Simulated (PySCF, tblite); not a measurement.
Species: C₅H₁₁AsSi.
SMILES with atom numbers: `[CH3:1][CH2:2][C:3]#[C:4][Si@H:5]([CH3:6])[AsH2:7]` (hydrogens: H8, H9, H10 on C1; H11, H12 on C2; H13 on Si5; H14, H15, H16 on C6; H17, H18 on As7)

Jobs on this species (18 atoms, 88 electrons) with PySCF (density fitting) and tblite. Hardware of each: an Arm Neoverse N1 with one thread (shared host). Other jobs ran on the host; a repeat could differ by tens of per cent or more.

| level and settings | work | basis functions | SCF cycles | wall time |
| --- | --- | --- | --- | --- |
| CAM-B3LYP/def2-SVPD | 8 singlets by full TDDFT, 3 Tamm–Dancoff triplets, polarisability | 250 | ? | ? |
| PBE0/pcSseg-1 | shieldings, charges and field gradients, density and orbital grids written | 205 | 12 | 86 s |
| GFN2-xTB | Hessian by finite differences | – | – | – |

Q: Fill in the missing figures.

A: 
- CAM-B3LYP/def2-SVPD; 8 singlets by full TDDFT, 3 Tamm–Dancoff triplets, polarisability: 2.4 min, 11 SCF cycles
